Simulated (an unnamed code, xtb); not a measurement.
One start relaxed at several levels (xtb for GFN2-xTB, else the unnamed code in def2-TZVP; the unnamed code runs unrestricted): GaO4, start arrangement: trapezoid, atoms in the order O-O-Ga-O-O.

```xyz
5

O      0.6142    -1.2752     0.9362
O     -0.7521    -0.4454     0.7602
Ga     0.5296    -0.0961    -0.1461
O     -0.8367     0.7336    -0.3220
O      0.4450     1.0830    -1.2283
```
Charge 0, spin multiplicity 2.

Saddle points are followed down their imaginary modes. Bonds are judged by distance (1.2 times the sum of covalent radii, 1.32 for bridging hydrogen, 1.5 where pieces are held stiffly; atoms across a flat four-ring of two O, N, S or halogen bridges, and doubly bridged s-block atoms, are not joined).

The multiplicity alone is fixed; the levels may sit in different spatial states.

```csv
level,first stationary point,lowering from it (kcal/mol),final structure,point group,Ga–O bonds (Å),O–O bonds (Å),lowest mode (cm⁻¹),"rough cost (core-s, shared machine)"
GFN2-xTB,minimum,0.0,"planar, 6 bonds (1 Ga with 4 neighbours, 4 O with 2 neighbours)",D2h,1.754,1.464,48,-
PBE-D3(BJ),"first-order saddle, 121i cm⁻¹",6.7,___,___,___,___,___,400
```

Task: Estimate the withheld PBE-D3(BJ) entries.

Result: 
- PBE-D3(BJ), final structure: three-dimensional, 6 bonds (1 Ga with 4 neighbours, 4 O with 2 neighbours)
- PBE-D3(BJ), point group: D2d
- PBE-D3(BJ), Ga–O bonds (Å): 1.853
- PBE-D3(BJ), O–O bonds (Å): 1.503
- PBE-D3(BJ), lowest mode (cm⁻¹): 118

The multiplicity was held at 2; other spin states were not compared, and one may lie lower.
GFN2-xTB: Another start of this set ends 44.3 kcal/mol lower at this level (O1O[O][Ga][O]1; C2v).
GFN2-xTB: This xTB method has no spin polarisation; the multiplicity only sets the occupations.
PBE-D3(BJ): Another start of this set ends 19.5 kcal/mol lower at this level ([O][Ga]1[O]O[O]1; C2v).
PBE-D3(BJ): At the end point <S²> = 0.75.
